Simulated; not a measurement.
Values are calculated unless marked as measured or tabulated.
The einsteinium ion Es92+, configuration [He] 2s2 2p3. Code: a radial shooting solver on a logarithmic mesh with Libxc functionals. Model: non-relativistic Kohn-Sham, TPSS, spin-polarised, spherical densities, point nucleus; open shells are filled with parallel spins first (spin-orbit coupling, left out, can overturn this in heavy ions); meta-GGA in the generalised Kohn-Sham scheme; relativity is left out, which matters for an element this heavy.

Radial electron density D(r) = 4 pi r^2 rho(r):

```
   r/bohr * D(r) (the largest magnitude, 119, reaches the edge; | marks zero)
 0.001208 |    *
  0.00134 |    *
 0.001499 |      *
 0.001663 |       *
  0.00186 |        *
 0.002064 |          *
  0.00229 |            *
 0.002562 |               *
 0.002842 |                 *
 0.003179 |                    *
 0.003528 |                        *
 0.003946 |                           *
 0.004378 |                               *
 0.004897 |                                   *
 0.005434 |                                       *
 0.006078 |                                           *
 0.006744 |                                              *
 0.007543 |                                                  *
  0.00837 |                                                    *
 0.009287 |                                                     *
  0.01039 |                                                      *
  0.01153 |                                                     *
  0.01289 |                                                    *
  0.01431 |                                                 *
    0.016 |                                             *
  0.01775 |                                          *
  0.01986 |                                      *
  0.02204 |                                   *
  0.02465 |                                 *
  0.02735 |                                 *
  0.03035 |                                  *
  0.03394 |                                    *
  0.03766 |                                      *
  0.04212 |                                        *
  0.04674 |                                         *
  0.05228 |                                       *
  0.05801 |                                    *
  0.06489 |                              *
    0.072 |                        *
  0.08053 |                 *
  0.08936 |           *
  0.09995 |      *
   0.1109 |   *
   0.1231 | *
   0.1376 |*
   0.1527 *
   0.1708 *
   0.1895 *
    0.212 *
   0.2352 *
   0.2631 *
```

D(r) has 2 maxima, at r = 0.0103, 0.0460 bohr, and minima at 0.0267 bohr, inside which lie 2.26 electrons.

Timing: the calculation behind this took 0.06 s of wall time on one thread (processor not recorded).
